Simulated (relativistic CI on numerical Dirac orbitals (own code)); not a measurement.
Energy levels of Fr13+

These numbers are calculated, not measured: Dirac-Coulomb-Breit CI, KLI orbitals optimised for each configuration, model QED, unscaled Slater integrals (own radial code, finite nucleus).

Configurations in the expansion (outside the closed core [Kr] 4d10 4f14): 5s²5p⁶5d⁶, 5s²5p⁶5d⁵5f, 5s²5p⁵5d⁷, 5s²5p⁶5d⁵6s, 5s²5p⁴5d⁸, 5s²5p⁶5d⁵6p, 5s²5p⁶5d⁴6s², 5s²5p⁶5d⁵5g, 5s5p⁶5d⁷, 5s²5p⁶5d⁴6s6p, 5s²5p⁶5d⁵6d, 5s²5p⁶5d⁵7s, 5s²5p⁵5d⁶6s, 5p⁶5d⁸, 5s5p⁶5d⁵6s², 5s5p⁶5d⁶6s. Levels of other configurations are missing.

| No. | Configuration | Term | J | E (cm⁻¹) | % | Next component (%) | Landé g |
| --- | --- | --- | --- | --- | --- | --- | --- |
| 41 | 5d⁵(4G)6s | ⁵G | 6 | 541419 | 55 | 32 ³H | 1.239 |
| 42 | 5d⁵(4D)6s | ⁵D | 1 | 542580 | 38 | 28 ⁵P | 1.503 |
| 43 | 5d⁵(4G)6s | ⁵G | 5 | 543987 | 52 | 18 ³H | 1.210 |
| 44 | 5d⁵(4G)6s | ⁵G | 3 | 545312 | 44 | 16 ³F | 1.079 |
| 45 | 5d⁵(4D)6s | ⁵D | 3 | 550845 | 37 | 18 ³G | 1.229 |
| 46 | 5d⁵(4G)6s | ³G | 5 | 554266 | 39 | 24 ¹H | 1.083 |
| 47 | 5d⁵(4G)6s | ³G | 4 | 556721 | 34 | 16 ³F | 1.104 |
| 48 | 5d⁵(4P)6s | ⁵P | 1 | 557038 | 30 | 24 ³D | 1.505 |
| 49 | 5d⁵(4D)6s | ³D | 2 | 558212 | 35 | 16 ³F | 1.083 |
| 50 | 5d⁵(4D)6s | ⁵D | 0 | 560517 | 54 | 35 ³P |  |
| 51 | 5d⁵(2F)6s | ³F | 4 | 561223 | 35 | 23 ⁵F | 1.228 |
| 52 | 5d⁵(2G)6s | ³G | 3 | 567116 | 33 | 24 ³F | 1.064 |
| 53 | 5d⁵(2D)6s | ³D | 3 | 572379 | 36 | 14 ⁵P | 1.280 |
| 54 | 5d⁵(2D)6s | ³D | 2 | 576757 | 34 | 19 ⁵G | 1.169 |
| 55 | 5d⁵(2D)6s | ³D | 1 | 577229 | 44 | 25 ⁵F | 0.711 |
| 56 | 5d⁵(4D)6s | ⁵D | 4 | 579261 | 38 | 17 ⁵G | 1.268 |
| 57 | 5d⁵(4F)6s | ⁵F | 2 | 581699 | 28 | 26 ¹D | 1.105 |
| 58 | 5d⁵(2I)6s | ³I | 6 | 582710 | 51 | 32 ⁵G | 1.130 |
| 59 | 5d⁵(4G)6s | ⁵G | 5 | 582839 | 39 | 31 ³G | 1.184 |
| 60 | 5d⁵(4D)6s | ³D | 3 | 588892 | 43 | 22 ³G | 1.135 |
| 61 | 5d⁵(4D)6s | ³D | 1 | 590088 | 28 | 26 ⁵D | 1.171 |
| 62 | 5d⁵(4D)6s | ⁵D | 0 | 590481 | 44 | 35 ³P |  |
| 63 | 5d⁵(4G)6s | ³G | 5 | 591893 | 61 | 35 ³I | 1.074 |
| 64 | 5d⁵(2I)6s | ³I | 7 | 592266 | 100 |  | 1.142 |
| 65 | 5d⁵(4P)6s | ⁵P | 2 | 592896 | 40 | 15 ³F | 1.349 |
| 66 | 5d⁵(4G)6s | ³G | 4 | 594731 | 63 | 15 ¹G | 1.059 |
| 67 | 5d⁵(2F)6s | ³F | 3 | 596887 | 27 | 18 ⁵D | 1.142 |
| 68 | 5d⁵(2F)6s | ³F | 2 | 599636 | 51 | 24 ³D | 0.882 |
| 69 | 5d⁵(2I)6s | ¹I | 6 | 599763 | 68 | 28 ³I | 1.016 |
| 70 | 5d⁵(4D)6s | ³D | 1 | 600321 | 42 | 30 ³P | 0.837 |
| 71 | 5d⁵(4F)6s | ⁵F | 5 | 604648 | 46 | 28 ³H | 1.204 |
| 72 | 5d⁵(4F)6s | ⁵F | 3 | 609978 | 38 | 23 ³F | 1.158 |
| 73 | 5d⁵(4F)6s | ³F | 4 | 610545 | 27 | 27 ³H | 1.073 |
| 74 | 5d⁵(2F)6s | ³F | 4 | 610747 | 38 | 24 ³H | 1.066 |
| 75 | 5d⁵(2G)6s | ³G | 3 | 611686 | 48 | 24 ¹F | 0.921 |
| 76 | 5d⁵(2D)6s | ³D | 2 | 612734 | 28 | 27 ⁵F | 0.999 |
| 77 | 5d⁵(2D)6s | ³D | 1 | 614837 | 80 | 7 ³P | 0.682 |
| 78 | 5d⁵(2D)6s | ³D | 2 | 620466 | 35 | 30 ¹D | 0.975 |
| 79 | 5d⁵(2S)6s | ³S | 1 | 621108 | 46 | 27 ³P | 1.799 |
| 80 | 5d⁵(2F)6s | ³F | 4 | 621961 | 49 | 26 ³G | 1.163 |
| 81 | 5d⁵(2G)6s | ³G | 3 | 626064 | 34 | 31 ³F | 0.963 |
| 82 | 5d⁵(4P)6s | ⁵P | 3 | 627714 | 31 | 14 ³D | 1.319 |
| 83 | 5d⁵(4P)6s | ³P | 0 | 629912 | 61 | 39 ¹S |  |
| 84 | 5d⁵(2G)6s | ³G | 5 | 632116 | 62 | 19 ³H | 1.172 |
| 85 | 5d⁵(2F)6s | ³F | 2 | 635340 | 34 | 32 ³P | 1.105 |

Energies count from the lowest computed level. Percentages are summed over parent terms; the parents shown are those of the largest component, closed shells are left out there.

The mean weight of the leading LS term, summed over parents, in these 45 levels is 44 %, and that of the leading jj configuration (from the same eigenvectors) 82 %, so jj coupling describes them better and the LS labels are nominal.

At this charge energies of transitions that change n are usually good to better than 1 %, and those within a shell (Δn = 0) to a few per cent. Terms inside the open d or f shell come out 10 to 20 % too wide with unscaled integrals. Levels and lines within the n = 5 or 6 shells can be off by up to 10 % or somewhat more, and those that change n by about 2 %, since core polarisation is missing.

LS names give the leading component of a level, which can be under half, so a name can repeat, a term be missing and a line seem to break the LS rules.

Cost: the calculation behind this took 3.9 s of wall time on one thread (processor not recorded).
